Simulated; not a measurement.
Total energies of C2H8AlBN2 (`[BH2][Al]1[NH]C[N]1C`).

Cartesian coordinates in Å:
```
B -1.062 2.231 1.909
Al -0.158 0.549 0.991
N 0.836 -0.882 1.358
C 0.813 -1.274 -0.046
N 0.010 -0.204 -0.619
C -0.257 -0.219 -2.017
H -1.698 3.029 1.281
H -0.972 2.448 3.083
H 1.337 -1.454 2.008
H 0.343 -2.261 -0.206
H 1.821 -1.308 -0.496
H -0.869 0.643 -2.293
H -0.805 -1.122 -2.331
H 0.661 -0.175 -2.622
```

Total charge 0; spin multiplicity 1. The geometry is a stationary point of PBE0-D4/def2-TZVP. Basis def2-TZVPP.

RPA on PBE orbitals: Hartree–Fock energy of these orbitals -455.88858 Eh, correlation -1.55990 Eh (frozen core).

```tsv
functional	energy without D4 (Eh)	D4 term (kJ/mol)
LDA (SPW92)	-454.88726	–
PBE	-457.44933	-28.1
revPBE	-457.75318	-88.0
BLYP	-457.78341	-61.5
r2SCAN	-457.71764	-7.2
B97M-V	-457.80959	–
PBE0	-457.49748	-23.8
B3LYP	-457.90867	-44.9
r2SCANh	-457.70593	-7.6
r2SCAN0	-457.69004	-8.4
HSE06 (plane-wave form)	-457.47908	-22.2
BHLYP	-457.74911	-34.1
CAM-B3LYP	-457.76741	-24.1
LC-ωPBE	-457.64911	–
ωB97X-V	-457.77345	–
ωB97M-V	-457.75853	–
B2PLYP	-457.56953	–
PBE-QIDH	-457.37777	–
```

B3LYP takes the VWN-RPA correlation (the form of Gaussian; ORCA's B3LYP/G). HSE06 is the plane-wave form, built on full-range PBE exchange. The double hybrids freeze the cores in their second-order part.

LC-ωPBE has ω = 0.4 bohr⁻¹.

Wall times of runs on this molecule (14 atoms): LC-wPBE/def2-TZVPP single point, 3.5 s; PBE0-D4/def2-TZVPP single point, 4.1 s; wB97X-V/def2-TZVPP single point, 11 s; wB97M-V/def2-TZVPP single point, 16 s; PBE0-D4/def2-TZVP relaxation, 77 s; PBE0-D4/def2-TZVP vibrational analysis, 3.9 min. They ran on 4 threads of Arm Neoverse V2. The hosts were shared with other jobs. The program was a development build.
